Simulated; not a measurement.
The gradient vanishes at this geometry of disilylmethane (point group C2v).

```xyz
11

Si     1.1995     0.9734    -0.4723
C      0.0833    -0.5396    -0.5202
Si    -1.2471    -0.6359     0.8056
H      2.2046     0.9209    -1.5631
H      0.3994     2.2123    -0.6335
H      1.9193     1.0458     0.8230
H      0.7104    -1.4343    -0.4463
H     -0.4022    -0.5799    -1.5010
H     -0.6324    -0.6443     2.1557
H     -2.0548    -1.8714     0.6520
H     -2.1570     0.5320     0.7122
```
Charge 0, spin multiplicity 1.

Task: A frequency calculation with B3LYP (VWN5)/def2-TZVP, restricted follows. What does it show?

Result: Minimum. Vibrational wavenumbers (cm⁻¹): 79, 139, 170, 461, 544, 574 (the lowest ones).
